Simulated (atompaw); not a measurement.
## Pseudopotential generation for gold (Au): PAW (atompaw), PBE, scalar-relativistic.

* Element: Au (Z = 79)
* Generator: atompaw 4.2.0.5
* Type: PAW
* Functional: PBE
* Relativity: scalar-relativistic
* Frozen core: [Kr] 4d10 4f14 5s2
* Valence charge: 17
* Reference configuration: 5p6 5d10 6s0 6p1
* Partial waves: 6s (bound, empty): rc 2.45 bohr; 6s channel at 0.25 Ry: rc 2.45 bohr; 5p (bound): rc 1.35 bohr; 6p (bound): rc 1.75 bohr; 5d (bound): rc 2.45 bohr; 5d channel at 0.4 Ry: rc 2.45 bohr
* Local potential: ultrasoft scheme with l = 3 at 1 Ry, radius 2.30 bohr
* Core correction: smooth core density matched at 1.30 bohr
* Augmentation charge: besselshape compensation charge, radius 2.20 bohr; PAW radius 2.45 bohr; waves and projectors: custom rrkj vanderbiltortho

Q: Does the generator finish with these settings?

A: Yes, a potential is produced.

Q: Estimate the cutoffs (Ry, on a coarse ladder) from which the occupation-weighted sum of valence levels, in a spherical-Bessel basis at the reference potential, stays within 10 and 1 mRy of its value at 400 Ry.

A: 45 Ry and 80 Ry.

Q: What does a ghost test show?

A: No extra level below or beside the all-electron valence levels (s, p, d, f tested).

Q: Is the overlap operator S = 1 + Σ q|β⟩⟨β| positive definite (Bessel basis up to 400 Ry)?

A: Yes: its lowest eigenvalue is 0.08 (p channel).

Run time: the atompaw run behind this needed 55 s (wall time) on one thread (processor not recorded).
